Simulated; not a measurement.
Problem. Charge is removed step by step from the 3s down level of neutral arsenic, starting from [Ne] 3s(up 1, down 1) 3p6 3d10 4s2 4p3. Code: a radial shooting solver on a logarithmic mesh with Libxc functionals. Model: non-relativistic Kohn-Sham, TPSS, spin-polarised, spherical densities, point nucleus; open shells are filled with parallel spins first; meta-GGA in the generalised Kohn-Sham scheme. At the starting occupation the eigenvalue is -185.09 eV. Estimate the energy to remove one whole electron from this level, the eigenvalue at the end, and how far E(n) bends from a straight line.

Solution. Delta-SCF 195.46 eV; final eigenvalue -206.29 eV; the deviation from the straight line is -2.653 eV at 0.5 electron removed, the largest on the grid computed. Slater's transition state (half an electron removed) gives 195.35 eV. Integrating minus the eigenvalue over the occupation (Janak's theorem) gives 195.46 eV. The mean slope of the eigenvalue, de/dn, is 21.2 eV per electron.

Cost: 11 timed runs behind this took 0.19 to 0.2 s of wall time each (median 0.19 s), on one thread (processor not recorded).
